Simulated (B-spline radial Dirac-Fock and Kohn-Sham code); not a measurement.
## Scattering functions of Np⁷³⁺

System: the Np⁷³⁺ ion in the configuration 1s2 2s2 2p6 3s2 3p6 3d2.

The run's input, task.json:

```json
{"items": [{
  "Z": 93,
  "q": 73,
  "cfg": [[1, 0, 2], [2, 0, 2], [2, 1, 6], [3, 0, 2], [3, 1, 6], [3, 2, 2]],
  "A": 237,
  "rrms": 5.7436,
  "do": ["scatter"],
  "s": [0.0, 0.04, 0.05, 0.07, 0.08, 0.1, 0.13, 0.17, 0.21, 0.26, 0.33, 0.42, 0.53, 0.66, 0.83, 1.05, 1.32, 1.66, 2.09, 2.64, 3.32, 4.18, 5.26],
  "pz": [0, 0.1, 0.2, 0.3, 0.4, 0.5, 0.6, 0.8, 1.0, 1.2, 1.4, 1.6, 1.8, 2.0, 2.5, 3.0, 4.0, 5.0, 7.0, 10.0, 15.0, 20.0, 30.0, 40.0, 60.0, 100.0],
  "hv_scatter": [1000, 5000, 8047.8, 20000, 30000, 200000, 500000, 1000000]
}]}
```

Run with: `python xray_run.py task.json out`

Level of theory: relativistic Hartree-Fock (Dirac-Fock) wave functions, averaged over the configuration; a radial finite-basis atomic code. f₀ is the Fourier transform of the spherical electron density, S the Waller-Hartree incoherent function, and s = sin θ/λ.

```tsv
s (Å⁻¹)	f₀	S
0	20.000	0.000
0.04	19.997	0.003
0.05	19.996	0.005
0.07	19.991	0.009
0.08	19.989	0.012
0.1	19.982	0.019
0.13	19.970	0.031
0.17	19.948	0.054
0.21	19.921	0.082
0.26	19.879	0.125
0.33	19.806	0.200
0.42	19.688	0.322
0.53	19.506	0.507
0.66	19.242	0.774
0.83	18.821	1.193
1.05	18.164	1.834
1.32	17.216	2.730
1.66	15.872	3.951
2.09	14.068	5.512
2.64	11.844	7.363
3.32	9.539	9.294
4.18	7.520	11.178
5.26	6.082	12.876
```

f₀ starts at the number of electrons, 20, and has fallen to half at s ≈ 3.18 Å⁻¹. The sum of ⟨r²⟩ over the electrons is 0.2432 bohr².

Values without a named source are computed, but for edge energies of neutral atoms, which are taken from tables.
